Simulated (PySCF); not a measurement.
Several structures and their simulated spectra, in scrambled order.

A. SMILES N[Si@@H](C(N(C)[SiH3])=O)[SiH3]
B. `CCc1ccc(C)cp1`
C. `O1C(=C)O[SiH2]C=CC1`
D. SMILES Fc1oc2ccccc2p1

Spectrum 1. ¹³C{¹H} NMR (computed): δ 174.4 (C), 158.2 (CH), 128.7 (CH), 84.2 (CH2), 77.7 (CH2).

Spectrum 2. ¹³C{¹H} NMR (computed): δ 213.3 (C), 156.1 (C), 144.1 (C), 135.2 (CH), 131.4 (CH), 128.9 (CH), 118.5 (CH).

Spectrum 3. ¹³C{¹H} NMR (computed): δ 186.5 (C), 164.7 (CH), 145.2 (C), 138.9 (CH), 135.9 (CH), 38.1 (CH2), 27.9 (CH3), 25.7 (CH3).

Spectrum 4. ¹³C{¹H} NMR (computed): δ 197.1 (C), 34.0 (CH3).

One conformer, averaged over atoms made equivalent by symmetry, fast rotation or ring inversion, no relativistic terms, in vacuum. σ from GIAO-PBE0/pcSseg-1; GFN2-xTB structure; PySCF 2.14.0 with density-fitted response routines.

Shifts are taken against calculated references (same method and geometry level): ¹³C (σref 186.93) against TMS. Splittings of carbon signals by F and P are missing where no couplings were computed. Shifts are as computed. Against solution values, carbons near 30 ppm lie about +3 ppm off and those near 130 ppm about +5 ppm. Of 1211 compounds with measured shifts, 218 miss one by over three times the rms of a fit or turn the order of signals round; such compounds aren't used in these exercises.

Task: Match each spectrum to its structure.

Result: 1–C, 2–D, 3–B, 4–A.

- Spectrum 1 (C): 5 ¹³C signals; δC 174.4 is an alkene carbon bearing oxygen; δC 158.2 is an alkene CH.
- Spectrum 2 (D): 7 ¹³C signals; δC 213.3 is an aromatic carbon bearing fluorine; δC 135.2 is an aromatic CH.
- Spectrum 3 (B): 8 ¹³C signals; δC 138.9 is an aromatic CH; δC 135.9 is an aromatic CH.
- Spectrum 4 (A): 2 ¹³C signals; δC 34.0 is a methyl carbon bonded to N; δC 197.1 is a carbonyl carbon.

Cost: 4 timed runs behind this (PBE0/pcSseg-1 NMR shielding; inputs of 14 to 20 atoms) took 25 s to 2.6 min of wall time each, on one thread of Arm Neoverse N1 or Intel Xeon at 2.5 GHz (where recorded). Some hosts were shared, so the times are rough.
